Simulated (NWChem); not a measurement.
System: BNH₆; SMILES of its parts B.N

The following NWChem deck was run.

```
start job
memory heap 200 mb stack 900 mb global 1100 mb
geometry units angstroms noautosym nocenter noautoz
  B      0.000000     0.000000     0.925782
  H      1.160926     0.212454     1.251465
  H     -0.764454     0.899165     1.251465
  H     -0.396473    -1.111619     1.251465
  N      0.000000     0.000000    -0.709906
  H      0.614166    -0.726393    -1.079678
  H      0.321992     0.895080    -1.079678
  H     -0.936158    -0.168687    -1.079678
end
basis spherical
  B library def2-svpd
  H library def2-svpd
  N library def2-svpd
end
dft
  xc hfexch
  iterations 150
end
property
  response 1 0.0
end
task dft property
```

All runs use the structure optimised with PBE0/def2-SVP.

Static field.

Question: What results follow from this input? (Hartree-Fock/def2-SVPD.) Quantities: isotropic polarisability (bohr³); anisotropy (bohr³).

Answer: The isotropic polarisability (bohr³) comes out as 29.8 and the anisotropy (bohr³) comes out as 0.7.
